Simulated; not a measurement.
Gas-phase electronic energies from the program, PBE0-D4/def2-TZVP geometries. CCSD(T)/CBS adds triple-zeta CCSD(T) − MP2 to the extrapolated MP2 energy (def2 sets, frozen cores). DFT in def2-TZVPP. Elements past krypton have def2 core potentials. For Hf, Se outer-core shells are correlated without core-valence functions, which leaves a few kJ/mol of doubt a bond. Scalar relativity is left out up to krypton. Each species was taken in one conformer, which may not be the lowest.

Reaction (ligand exchange at the Hf–O bond): `[SiH3][O][Hf]([Cl])([Cl])[Cl]` + `C[SeH]` → `C[Se][Hf]([Cl])([Cl])[Cl]` + `O[SiH3]`

CCSD(T)/CBS gives +66.2 kJ/mol.

Question: Another level gave +66.8 kJ/mol. Which?
A. revPBE/def2-TZVPP
B. BLYP/def2-TZVPP
C. B2PLYP/def2-TZVPP
D. PBE/def2-TZVPP

Answer: D. PBE 66.8, BLYP 84.2, B2PLYP 76.4, revPBE 71.3 kJ/mol.

Largest T1 diagnostic among the species: 0.014.

In def2-TZVPP, CCSD(T) changes the Hartree–Fock value by −27.6 kJ/mol (the triples alone add −6.7 kJ/mol) and MP2 changes it by −38.3 kJ/mol. The D4 term adds −7.3 kJ/mol with B3LYP and −3.8 kJ/mol with PBE0; it sums over pairs of atoms, weighted by their polarisabilities, and B3LYP, whose exchange is more repulsive, gets the larger term.

B3LYP here is the variant with VWN-RPA as its local correlation; programs differ in this.

CCSD(T)/CBS has its own doubt, a few kJ/mol and more with outer-core shells, so smaller differences from it don't rank the levels.

Wall-clock times of runs on species here (6 to 9 atoms): PBE0-D4/def2-TZVPP single point (4 runs), 1 to 67 s each on 2 threads, plus one NVIDIA H100 GPU for one of the runs; PBE0-D4/def2-TZVP vibrational analysis (3 runs), 22 to 87 s each on 2 threads, plus one NVIDIA H100 GPU for one of the runs. The processor was AMD EPYC 7R13 (where recorded). Some hosts and some GPUs were shared, so the times are rough. The program was a development build.
